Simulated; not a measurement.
Born–Oppenheimer molecular dynamics of BClH₅NOSi (10 atoms, charge 0, multiplicity 1). It starts at the highest image of a converged band. Of that band: Neighbouring images differ by up to 1.2 eV, so the band resolves the path poorly. A vibrational analysis at the climbing image gives one clearly imaginary mode, 1398i cm⁻¹: a first-order saddle point.

All numbers below come from RKS PBE/6-31G* in the program.

```
ensemble                      : NVE (velocity Verlet)
time step                     : 0.5 fs
steps asked                   : 200
starting velocities drawn for : 300 K
seed                          : 4635
```

Frames 0.5 fs apart, positions in Å.

Velocities at 15.0 fs (Å/ps):

```
N 1.53 2.81 -1.86
Si -5.00 -0.75 -8.26
Cl 0.08 -0.26 0.89
B 5.27 1.78 7.79
O -3.98 -4.77 0.54
H 4.72 32.59 11.44
H 24.42 -14.29 -3.44
H 98.06 6.82 153.57
H -14.19 5.86 -11.76
H 8.62 16.52 -17.06
```

```xyz
10
Properties=species:S:1:pos:R:3 time_fs=15.0 energy_less_start_eV=-1.819 T=2057
N -1.420 -0.805 -0.786
Si -0.094 -0.658 0.479
Cl 1.601 -1.469 -0.551
B 0.599 1.309 0.915
O 1.890 1.510 0.615
H -1.140 -0.786 -1.778
H -2.215 -0.174 -0.652
H -0.828 -1.914 1.182
H -0.064 2.200 1.406
H 2.368 0.674 0.378
10
Properties=species:S:1:pos:R:3 time_fs=15.5 energy_less_start_eV=-1.938 T=2172
N -1.419 -0.804 -0.787
Si -0.097 -0.659 0.475
Cl 1.601 -1.469 -0.550
B 0.602 1.310 0.919
O 1.889 1.508 0.616
H -1.137 -0.769 -1.772
H -2.203 -0.181 -0.653
H -0.777 -1.909 1.259
H -0.071 2.203 1.400
H 2.372 0.682 0.369
10
Properties=species:S:1:pos:R:3 time_fs=16.0 energy_less_start_eV=-2.023 T=2255
N -1.419 -0.802 -0.788
Si -0.100 -0.659 0.471
Cl 1.601 -1.469 -0.550
B 0.604 1.310 0.923
O 1.887 1.506 0.616
H -1.135 -0.752 -1.766
H -2.192 -0.187 -0.655
H -0.723 -1.901 1.337
H -0.077 2.206 1.393
H 2.376 0.691 0.360
10
Properties=species:S:1:pos:R:3 time_fs=16.5 energy_less_start_eV=-2.077 T=2307
N -1.417 -0.801 -0.789
Si -0.103 -0.660 0.466
Cl 1.601 -1.469 -0.549
B 0.607 1.310 0.927
O 1.885 1.504 0.616
H -1.131 -0.735 -1.760
H -2.184 -0.191 -0.656
H -0.667 -1.889 1.415
H -0.083 2.208 1.385
H 2.379 0.700 0.350
10
Properties=species:S:1:pos:R:3 time_fs=17.0 energy_less_start_eV=-2.107 T=2336
N -1.415 -0.800 -0.789
Si -0.106 -0.661 0.462
Cl 1.601 -1.469 -0.549
B 0.609 1.310 0.932
O 1.883 1.501 0.616
H -1.128 -0.717 -1.755
H -2.179 -0.193 -0.657
H -0.608 -1.873 1.492
H -0.088 2.210 1.377
H 2.382 0.708 0.340
10
Properties=species:S:1:pos:R:3 time_fs=17.5 energy_less_start_eV=-2.119 T=2348
N -1.413 -0.799 -0.790
Si -0.109 -0.662 0.458
Cl 1.601 -1.469 -0.548
B 0.610 1.310 0.936
O 1.882 1.500 0.617
H -1.123 -0.699 -1.751
H -2.177 -0.192 -0.656
H -0.547 -1.853 1.567
H -0.092 2.211 1.368
H 2.385 0.715 0.329
10
Properties=species:S:1:pos:R:3 time_fs=18.0 energy_less_start_eV=-2.116 T=2345
N -1.411 -0.798 -0.790
Si -0.112 -0.663 0.453
Cl 1.601 -1.469 -0.548
B 0.611 1.309 0.940
O 1.881 1.498 0.617
H -1.117 -0.681 -1.749
H -2.180 -0.188 -0.654
H -0.484 -1.829 1.639
H -0.096 2.212 1.358
H 2.388 0.721 0.317
10
Properties=species:S:1:pos:R:3 time_fs=18.5 energy_less_start_eV=-2.094 T=2324
N -1.409 -0.797 -0.791
Si -0.116 -0.664 0.449
Cl 1.601 -1.469 -0.547
B 0.612 1.308 0.945
O 1.879 1.496 0.618
H -1.111 -0.664 -1.748
H -2.185 -0.182 -0.652
H -0.420 -1.801 1.708
H -0.098 2.213 1.349
H 2.390 0.726 0.305
10
Properties=species:S:1:pos:R:3 time_fs=19.0 energy_less_start_eV=-2.050 T=2281
N -1.406 -0.796 -0.791
Si -0.119 -0.665 0.445
Cl 1.601 -1.470 -0.547
B 0.613 1.307 0.949
O 1.878 1.495 0.618
H -1.103 -0.646 -1.748
H -2.193 -0.174 -0.648
H -0.356 -1.769 1.773
H -0.100 2.214 1.339
H 2.393 0.730 0.292
10
Properties=species:S:1:pos:R:3 time_fs=19.5 energy_less_start_eV=-1.981 T=2215
N -1.403 -0.795 -0.791
Si -0.122 -0.666 0.441
Cl 1.601 -1.470 -0.546
B 0.613 1.305 0.953
O 1.878 1.494 0.618
H -1.094 -0.629 -1.749
H -2.202 -0.166 -0.644
H -0.291 -1.734 1.834
H -0.100 2.214 1.329
H 2.394 0.733 0.279
10
Properties=species:S:1:pos:R:3 time_fs=20.0 energy_less_start_eV=-1.889 T=2126
N -1.400 -0.795 -0.791
Si -0.126 -0.667 0.437
Cl 1.601 -1.470 -0.546
B 0.613 1.303 0.958
O 1.877 1.492 0.619
H -1.085 -0.612 -1.750
H -2.211 -0.158 -0.640
H -0.226 -1.696 1.890
H -0.100 2.214 1.319
H 2.396 0.735 0.266
10
Properties=species:S:1:pos:R:3 time_fs=20.5 energy_less_start_eV=-1.779 T=2020
N -1.397 -0.794 -0.791
Si -0.129 -0.668 0.433
Cl 1.601 -1.470 -0.545
B 0.612 1.301 0.962
O 1.877 1.492 0.619
H -1.075 -0.596 -1.751
H -2.219 -0.152 -0.635
H -0.162 -1.654 1.940
H -0.099 2.215 1.310
H 2.396 0.737 0.253
```

Of the whole run (100 fs, mean temperature of the second half 1519 K): The conserved energy stayed within 0.39 meV per atom of its start (net change 0.091 meV per atom), so the integration is sound. The system heated up, since it started high on the potential surface and ran downhill. A run of 0.1 ps of so small a system gives no equilibrium averages. The orbitals stay closed-shell, which can raise the energy where a bond breaks towards radicals; this wasn't checked here.

Time of the run: 6.1 min on 2 threads of Arm Neoverse V1, on a shared host, peak memory 0.13 GiB.
